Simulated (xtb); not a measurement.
xtb input (GFN1-xTB):

```bash
xtb mol.xyz --gfn 1 --sp --chrg 0 --uhf 0
```
mol.xyz:
```
2

Zn    -0.00000000    -0.00000000    -0.72285354
S      0.00000000     0.00000000     1.35535039
```

Output:

```
-----------------------------------------------------------
     |                   =====================                   |
     |                           x T B                           |
     |                   =====================                   |
     |                         S. Grimme                         |
     |          Mulliken Center for Theoretical Chemistry        |
     |                    University of Bonn                     |
      -----------------------------------------------------------

   xtb is free software: you can redistribute it and/or modify it under
   the terms of the GNU Lesser General Public License as published by
   the Free Software Foundation, either version 3 of the License, or
   (at your option) any later version.

   xtb is distributed in the hope that it will be useful,
   but WITHOUT ANY WARRANTY; without even the implied warranty of
   MERCHANTABILITY or FITNESS FOR A PARTICULAR PURPOSE.  See the
   GNU Lesser General Public License for more details.

   Cite this work as:
   * C. Bannwarth, E. Caldeweyher, S. Ehlert, A. Hansen, P. Pracht,
     J. Seibert, S. Spicher, S. Grimme, WIREs Comput. Mol. Sci., 2020, 11,
     e01493. DOI: 10.1002/wcms.1493

   for GFN2-xTB:
   * C. Bannwarth, S. Ehlert and S. Grimme., J. Chem. Theory Comput., 2019,
     15, 1652-1671. DOI: 10.1021/acs.jctc.8b01176
   for GFN1-xTB:
   * S. Grimme, C. Bannwarth, P. Shushkov, J. Chem. Theory Comput., 2017,
     13, 1989-2009. DOI: 10.1021/acs.jctc.7b00118
   for GFN0-xTB:
   * P. Pracht, E. Caldeweyher, S. Ehlert, S. Grimme, ChemRxiv, 2019, preprint.
     DOI: 10.26434/chemrxiv.8326202.v1
   for GFN-FF:
   * S. Spicher and S. Grimme, Angew. Chem. Int. Ed., 2020, 59, 15665-15673.
     DOI: 10.1002/anie.202004239

   for ALPB and GBSA implicit solvation:
   * S. Ehlert, M. Stahn, S. Spicher, S. Grimme, J. Chem. Theory Comput.,
     2021, 17, 4250-4261. DOI: 10.1021/acs.jctc.1c00471

   for ddCOSMO and CPCM-X implicit solvation:
   * M. Stahn, S. Ehlert, S. Grimme, J. Phys. Chem. A,
     2023, XX, XXXX-XXXX. DOI: 10.1021/acs.jpca.3c04382

   for DFT-D4:
   * E. Caldeweyher, C. Bannwarth and S. Grimme, J. Chem. Phys., 2017,
     147, 034112. DOI: 10.1063/1.4993215
   * E. Caldeweyher, S. Ehlert, A. Hansen, H. Neugebauer, S. Spicher,
     C. Bannwarth and S. Grimme, J. Chem. Phys., 2019, 150, 154122.
     DOI: 10.1063/1.5090222
   * E. Caldeweyher, J.-M. Mewes, S. Ehlert and S. Grimme, Phys. Chem. Chem. Phys.
     2020, 22, 8499-8512. DOI: 10.1039/D0CP00502A

   for sTDA-xTB:
   * S. Grimme and C. Bannwarth, J. Chem. Phys., 2016, 145, 054103.
     DOI: 10.1063/1.4959605

   in the mass-spec context:
   * V. Asgeirsson, C. Bauer and S. Grimme, Chem. Sci., 2017, 8, 4879.
     DOI: 10.1039/c7sc00601b
   * J. Koopman and S. Grimme, ACS Omega 2019, 4, 12, 15120-15133.
     DOI: 10.1021/acsomega.9b02011

   for metadynamics refer to:
   * S. Grimme, J. Chem. Theory Comput., 2019, 155, 2847-2862
     DOI: 10.1021/acs.jctc.9b00143

   for SPH calculations refer to:
   * S. Spicher and S. Grimme, J. Chem. Theory Comput., 2021, 17, 1701-1714
     DOI: 10.1021/acs.jctc.0c01306

   for ONIOM refer to:
   * C. Plett, A. Katbashev, S. Ehlert, S. Grimme, M. Bursch,
     Phys. Chem. Chem. Phys., 2023, 25, 17860-17868. DOI: 10.1039/D3CP02178E

   for DIPRO refer to:
   * J. Kohn, N. Gildemeister, S. Grimme, D. Fazzi, A. Hansen,
     J. Chem. Phys., 2023, just accepted.

   for PTB refer to:
   * S. Grimme, M. Mueller, A. Hansen, J. Chem. Phys., 2023, 158, 124111.
     DOI: 10.1063/5.0137838

   with help from (in alphabetical order)
   P. Atkinson, C. Bannwarth, F. Bohle, G. Brandenburg, E. Caldeweyher
   M. Checinski, S. Dohm, S. Ehlert, S. Ehrlich, I. Gerasimov, C. Hölzer
   A. Katbashev, J. Kohn, J. Koopman, C. Lavigne, S. Lehtola, F. März, M. Müller,
   F. Musil, H. Neugebauer, J. Pisarek, C. Plett, P. Pracht, F. Pultar,
   J. Seibert, P. Shushkov, S. Spicher, M. Stahn, M. Steiner, T. Strunk,
   J. Stückrath, T. Rose, and J. Unsleber

   ID    Z sym.   atoms
    1   30 Zn     1
    2   16 S      2

           -------------------------------------------------
          |                Calculation Setup                |
           -------------------------------------------------

           -------------------------------------------------
          |                 G F N 1 - x T B                 |
           -------------------------------------------------

        Reference                      10.1021/acs.jctc.7b00118
      * Hamiltonian:
        H0-scaling (s, p, d)           1.850000    2.250000    2.000000
        zeta-weighting                 0.000000
      * Dispersion:
        s8                             2.400000
        a1                             0.630000
        a2                             5.000000
        s9                             0.000000
      * Repulsion:
        kExp                           1.500000
        rExp                           1.000000
      * Coulomb:
        alpha                          2.000000
        third order                    atomic
        anisotropic                    false
      * Halogen bond correction:
        rad-scale                      1.300000
        damping                        0.440000

          ...................................................
          :                      SETUP                      :
          :.................................................:
          :  # basis functions                  14          :
          :  # atomic orbitals                  13          :
          :  # shells                            5          :
          :  # electrons                         8          :
          :  # halogen bonds                     0          :
          :  max. iterations                   250          :
          :  Hamiltonian                  GFN1-xTB          :
          :  restarted?                      false          :
          :  GBSA solvation                  false          :
          :  PC potential                    false          :
          :  electronic temp.          300.0000000     K    :
          :  accuracy                    1.0000000          :
          :  -> integral cutoff          0.2500000E+02      :
          :  -> integral neglect         0.1000000E-07      :
          :  -> SCF convergence          0.1000000E-05 Eh   :
          :  -> wf. convergence          0.2000000E-04 e    :
          :  Broyden damping             0.4000000          :
          :  net charge                          0          :
          :  unpaired electrons                  0          :
          ...................................................

 iter      E             dE          RMSdq      gap      omega  full diag
   1     -4.3731127 -0.437311E+01  0.829E+00    1.95       0.0  T
   2     -4.4142965 -0.411837E-01  0.840E+00    3.17       1.0  T
   3     -4.5022584 -0.879620E-01  0.257E+00    2.44       1.0  T
   4     -4.5037168 -0.145837E-02  0.629E-01    2.36       1.0  T
   5     -4.5037227 -0.587735E-05  0.263E-02    2.36       2.7  T
   6     -4.5037226  0.975583E-07  0.161E-02    2.36       4.4  T
   7     -4.5037227 -0.104244E-06  0.422E-04    2.36     167.6  T
   8     -4.5037227 -0.314184E-09  0.150E-06    2.36   47239.1  T
   9     -4.5037227 -0.177636E-14  0.463E-08    2.36  100000.0  T

   *** convergence criteria satisfied after 9 iterations ***

         #    Occupation            Energy/Eh            Energy/eV
      -------------------------------------------------------------
         1        2.0000           -0.8025101             -21.8374
         2        2.0000           -0.4554746             -12.3941
         3        2.0000           -0.3876948             -10.5497
         4        2.0000           -0.3876948             -10.5497 (HOMO)
         5                         -0.3008075              -8.1854 (LUMO)
         6                         -0.1334040              -3.6301
         7                         -0.1334040              -3.6301
         8                          0.0193294               0.5260
         9                          0.0193294               0.5260
       ...                                ...                  ...
        13                          0.1473742               4.0103
      -------------------------------------------------------------
                  HL-Gap            0.0868874 Eh            2.3643 eV
             Fermi-level           -0.3442511 Eh           -9.3676 eV

 SCC (total)                   0 d,  0 h,  0 min,  0.002 sec
 SCC setup                      ...        0 min,  0.000 sec (  3.793%)
 Dispersion                     ...        0 min,  0.000 sec (  1.901%)
 classical contributions        ...        0 min,  0.000 sec (  1.040%)
 integral evaluation            ...        0 min,  0.000 sec ( 23.631%)
 iterations                     ...        0 min,  0.001 sec ( 41.953%)
 molecular gradient             ...        0 min,  0.000 sec ( 20.988%)
 printout                       ...        0 min,  0.000 sec (  6.211%)

         :::::::::::::::::::::::::::::::::::::::::::::::::::::
         ::                     SUMMARY                     ::
         :::::::::::::::::::::::::::::::::::::::::::::::::::::
         :: total energy              -4.491099548795 Eh    ::
         :: gradient norm              0.029054885501 Eh/a0 ::
         :: HOMO-LUMO gap              2.364325256877 eV    ::
         ::.................................................::
         :: SCC energy                -4.503722690435 Eh    ::
         :: -> electrostatic           0.009766472019 Eh    ::
         :: repulsion energy           0.013046389345 Eh    ::
         :: dispersion energy         -0.000423247706 Eh    ::
         :: halogen bond corr.         0.000000000000 Eh    ::
         :: add. restraining           0.000000000000 Eh    ::
         :: total charge               0.000000000000 e     ::
         :::::::::::::::::::::::::::::::::::::::::::::::::::::

           -------------------------------------------------
          |                Property Printout                |
           -------------------------------------------------

    * Orbital Energies and Occupations

         #    Occupation            Energy/Eh            Energy/eV
      -------------------------------------------------------------
         1        2.0000           -0.8025101             -21.8374
         2        2.0000           -0.4554746             -12.3941
         3        2.0000           -0.3876948             -10.5497
         4        2.0000           -0.3876948             -10.5497 (HOMO)
         5                         -0.3008075              -8.1854 (LUMO)
         6                         -0.1334040              -3.6301
         7                         -0.1334040              -3.6301
         8                          0.0193294               0.5260
         9                          0.0193294               0.5260
        10                          0.0266284               0.7246
        11                          0.0281874               0.7670
        12                          0.0281874               0.7670
        13                          0.1473742               4.0103
      -------------------------------------------------------------
                  HL-Gap            0.0868874 Eh            2.3643 eV
             Fermi-level           -0.3442511 Eh           -9.3676 eV

  Mulliken/CM5 charges         n(s)   n(p)   n(d)
     1Zn    0.24646  0.33077   1.223  0.531  0.000
     2S    -0.24646 -0.33077   1.919  4.330 -0.003

Wiberg/Mayer (AO) data.
largest (>0.10) Wiberg bond orders for each atom

 ---------------------------------------------------------------------------
     #   Z sym  total        # sym  WBO       # sym  WBO       # sym  WBO
Note: The following floating-point exceptions are signalling: IEEE_DENORMAL
normal termination of xtb
 ---------------------------------------------------------------------------
     1  30 Zn   1.897 --     2 S    1.897
     2  16 S    1.897 --     1 Zn   1.897
 ---------------------------------------------------------------------------

Topologies differ in total number of bonds
Writing topology from bond orders to xtbtopo.mol

 dipole moment from electron density (au)
     X       Y       Z
  -0.0000   0.0000  -1.6719  total (Debye):    4.249

           -------------------------------------------------
          | TOTAL ENERGY               -4.491099548795 Eh   |
          | GRADIENT NORM               0.029054885501 Eh/α |
          | HOMO-LUMO GAP               2.364325256877 eV   |
           -------------------------------------------------

------------------------------------------------------------------------
------------------------------------------------------------------------
 total:
 SCF:
```
